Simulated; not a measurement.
`CSC(=N)BO`, relaxed with RKS PBE-D4/def2-SVP from a rough embedded geometry. The force threshold is 0.03 eV/Å; the program also tests the step.

Total charge 0; spin multiplicity 1.

Start:

```xyz
12

C     1.470   -1.515   -0.203
S     1.590    0.162    0.475
C    -0.205    0.467    0.487
N    -0.842    0.251    1.487
B    -0.852    1.144   -0.776
O    -2.300    1.436   -0.768
H     0.933   -1.457   -1.199
H     2.420   -1.940   -0.326
H     0.799   -2.110    0.533
H    -0.451   -0.224    2.373
H    -0.204    1.419   -1.685
H    -2.358    2.367   -0.398
```

| step | energy (eV) | largest force (eV/Å) | largest move (Å) |
| --- | --- | --- | --- |
| 1 | -17198.9474 | 6.146 | 0.000 |
| 2 | -17199.5922 | 1.679 | 0.193 |
| 3 | -17199.7091 | 1.560 | 0.195 |
| 4 | -17199.8272 | 1.025 | 0.097 |
| 5 | -17199.9167 | 0.598 | 0.145 |
| 6 | -17200.0308 | 0.725 | 0.196 |
| 7 | -17200.2304 | 2.161 | 0.196 |
| 8 | -17200.4569 | 2.606 | 0.200 |
| 9 | -17200.6927 | 1.650 | 0.200 |
| 10 | -17200.8716 | 0.966 | 0.198 |
| 11 | -17200.9238 | 0.422 | 0.096 |
| 12 | -17200.9674 | 0.453 | 0.102 |
| 13 | -17200.9893 | 0.634 | 0.200 |
| 14 | -17201.0013 | 0.253 | 0.060 |
| 15 (rejected) | -17200.9991 | 0.376 | 0.062 |
| 16 | -17201.0061 | 0.052 | 0.030 |
| 17 | -17201.0121 | 0.054 | 0.093 |
| 18 | -17201.0183 | 0.235 | 0.150 |
| 19 | -17201.0235 | 0.190 | 0.072 |
| 20 | -17201.0305 | 0.153 | 0.115 |
| 21 | -17201.0336 | 0.189 | 0.112 |
| 22 | -17201.0352 | 0.095 | 0.042 |
| 23 | -17201.0367 | 0.076 | 0.027 |
| 24 | -17201.0370 | 0.040 | 0.009 |
| 25 | -17201.0371 | 0.024 | 0.003 |

End:

```xyz
12

C     1.527   -1.360   -0.485
S     1.015   -0.650    1.114
C    -0.339    0.409    0.712
N    -0.977    1.101    1.603
B    -0.944    0.650   -0.767
O    -1.974    1.512   -0.767
H     1.864   -0.577   -1.189
H     2.381   -2.024   -0.248
H     0.719   -1.962   -0.942
H    -0.634    0.988    2.573
H    -0.566    0.147   -1.805
H    -2.070    1.766    0.201
```

Hardware: 4 threads of a server CPU on a shared host. Wall time 52 s, peak host memory 0.21 GiB.

Hardware used for the timed run behind this: 4 threads of Intel Xeon Platinum 8375C. The machine was shared with other jobs. The program was a development build.
